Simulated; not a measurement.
Results of a calculation; reference values are marked as such.
Species: Si. Configuration: [Ne] 3s2 3p2. Level of theory: non-relativistic Kohn-Sham, revPBE, spin-polarised, spherical densities, point nucleus; open shells are filled with parallel spins first (a radial shooting solver on a logarithmic mesh with Libxc functionals).

Normalised radial functions P(r) = r R(r), r in bohr:

r	2s up	3s down
0.005202	0.1303	0.0367
0.00672	0.1647	0.0464
0.008681	0.2068	0.0582
0.01112	0.2558	0.0720
0.01437	0.3152	0.0887
0.01856	0.3828	0.1077
0.02379	0.4537	0.1276
0.03073	0.5271	0.1481
0.03937	0.5895	0.1655
0.05086	0.6302	0.1764
0.0657	0.6261	0.1745
0.08419	0.5556	0.1533
0.1088	0.3897	0.1044
0.1394	0.1247	0.0272
0.18	-0.2479	-0.0799
0.2325	-0.6758	-0.1992
0.298	-1.0618	-0.2971
0.3849	-1.3244	-0.3388
0.4972	-1.3640	-0.2815
0.6372	-1.1789	-0.1165
0.8231	-0.8362	0.1431
1.055	-0.4843	0.4187
1.363	-0.2133	0.6437
1.76	-0.0690	0.7358
2.255	-0.0158	0.6694
2.913	-0.0021	0.4860
3.763	-0.0002	0.2808
4.823	0.0000	0.1303
6.23	0.0000	0.0435
7.983	0.0000	0.0104
10.31	0.0000	0.0015

2s up: eigenvalue -138.75 eV, 1 radial node at r = 0.153 bohr, <r> = 0.569 bohr, 90 % of the charge inside 0.897 bohr. 3s down: eigenvalue -9.579 eV, 2 radial nodes at r = 0.150, 0.721 bohr, <r> = 2.17 bohr, 90 % of the charge inside 3.33 bohr.

Time and hardware: the calculation behind this took 0.13 s (wall time) on one thread (processor not recorded).
